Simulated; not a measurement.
Results of a calculation; reference values are marked as such.
At I, 85 electrons, occupied as [Xe] 4f14 5d10 6s1 6p6 (not the ground configuration).

Code: a radial shooting solver on a logarithmic mesh with Libxc functionals. Model: Dirac Kohn-Sham, PBE, spin-unpolarised, spherical densities, point nucleus.

Energy parts (eV):
part                       energy
total                  -623880.31
kinetic                 736911.36
electron-nucleus      -1587702.10
Hartree                 238220.35
exchange-correlation    -11309.92

Orbitals (lengths in bohr, moments of r in powers of bohr; r(max) is where P^2 peaks):
| orbital | occ. | eigenvalue (eV) | r(max) | small-component weight |
|---|---|---|---|---|
| 1s1/2 | 2 | -95759.97 | 0.009289 | 1.06e-01 |
| 2s1/2 | 2 | -17344.33 | 0.05453 | 2.47e-02 |
| 2p1/2 | 2 | -16675.89 | 0.03964 | 2.48e-02 |
| 2p3/2 | 4 | -14075.12 | 0.04771 | 2.15e-02 |
| 3s1/2 | 2 | -4232.159 | 0.1535 | 8.35e-03 |
| 3p1/2 | 2 | -3930.229 | 0.1428 | 8.30e-03 |
| 3p3/2 | 4 | -3343.909 | 0.1590 | 7.36e-03 |
| 3d3/2 | 4 | -2854.022 | 0.1231 | 7.25e-03 |
| 3d5/2 | 6 | -2730.782 | 0.1275 | 7.00e-03 |
| 4s1/2 | 2 | -997.8368 | 0.3439 | 2.92e-03 |
| 4p1/2 | 2 | -865.4887 | 0.3409 | 2.82e-03 |
| 4p3/2 | 4 | -719.0705 | 0.3733 | 2.46e-03 |
| 4d3/2 | 4 | -505.0445 | 0.3632 | 2.26e-03 |
| 4d5/2 | 6 | -477.7522 | 0.3729 | 2.17e-03 |
| 4f5/2 | 6 | -198.8879 | 0.3255 | 1.81e-03 |
| 4f7/2 | 8 | -192.3944 | 0.3298 | 1.78e-03 |
| 5s1/2 | 2 | -187.3585 | 0.7371 | 8.36e-04 |
| 5p1/2 | 2 | -140.1289 | 0.7677 | 7.46e-04 |
| 5p3/2 | 4 | -110.3014 | 0.8421 | 6.30e-04 |
| 5d3/2 | 4 | -43.2147 | 0.9495 | 4.43e-04 |
| 5d5/2 | 6 | -39.2815 | 0.9772 | 4.17e-04 |
| 6s1/2 | 1 | -20.1585 | 1.709 | 1.53e-04 |
| 6p1/2 | 2 | -9.5736 | 1.967 | 1.03e-04 |
| 6p3/2 | 4 | -6.4629 | 2.233 | 7.64e-05 |

The highest occupied level is 6p3/2 at -6.463 eV. The density falls to 0.001 e/bohr^3 at r = 4.69 bohr.

Cost: the run behind this took 0.2 s of wall time on one thread (processor not recorded).
